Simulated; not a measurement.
Correlation energies from several functionals, in hartree. Species: Mo [Kr] 4d5 5s1; H 1s1; Am2+ [Rn] 5f7; Sn3+ [Kr] 4d10 5s1; Cr [Ar] 3d5 4s1. Method: non-relativistic Kohn-Sham, exchange-only B88, spin-polarised, spherical densities, point nucleus; computed with a radial shooting solver on a logarithmic mesh with Libxc functionals. Every spin shell is full or empty, so the densities are truly spherical. Functionals are evaluated on that one density, not self-consistently.

[
 {"functional": "PW92", "Mo": "-3.8119", "H": "-0.021969", "Am2+": "-9.9550", "Sn3+": "-4.6196", "Cr": "-1.9348"},
 {"functional": "VWN5", "Mo": "-3.8295", "H": "-0.021929", "Am2+": "-9.9946", "Sn3+": "-4.6401", "Cr": "-1.9445"},
 {"functional": "PZ", "Mo": "-3.8048", "H": "-0.022110", "Am2+": "-9.9588", "Sn3+": "-4.6173", "Cr": "-1.9248"},
 {"functional": "Chachiyo", "Mo": "-3.7562", "H": "-0.021996", "Am2+": "-9.8450", "Sn3+": "-4.5601", "Cr": "-1.8982"},
 {"functional": "LYP", "Mo": "-1.9973", "H": "0", "Am2+": "-5.1158", "Sn3+": "-2.4344", "Cr": "-1.0062"},
 {"functional": "P86", "Mo": "-2.3594", "H": "-0.0023473", "Am2+": "-6.6539", "Sn3+": "-2.9031", "Cr": "-1.1147"},
 {"functional": "OP (B88)", "Mo": "-1.9275", "H": "0", "Am2+": "-5.0361", "Sn3+": "-2.3721", "Cr": "-0.96553"},
 {"functional": "TPSS", "Mo": "-2.0741", "H": "0", "Am2+": "-5.9351", "Sn3+": "-2.5666", "Cr": "-0.98099"},
 {"functional": "revTPSS", "Mo": "-2.1017", "H": "0", "Am2+": "-5.9790", "Sn3+": "-2.5944", "Cr": "-0.99982"},
 {"functional": "SCAN", "Mo": "-2.0843", "H": "0", "Am2+": "-5.9920", "Sn3+": "-2.5526", "Cr": "-0.99033"},
 {"functional": "r2SCAN", "Mo": "-2.1019", "H": "0", "Am2+": "-6.0031", "Sn3+": "-2.5665", "Cr": "-0.99925"},
 {"functional": "B95", "Mo": "-2.5012", "H": "0", "Am2+": "-7.4225", "Sn3+": "-3.1431", "Cr": "-1.1519"},
 {"functional": "Tao-Mo", "Mo": "-1.9947", "H": "0", "Am2+": "-5.8237", "Sn3+": "-2.4804", "Cr": "-0.92167"}
]

Timing: 5 timed runs behind this took 0.07 to 0.36 s of wall time each (median 0.22 s), on one thread (processor not recorded).
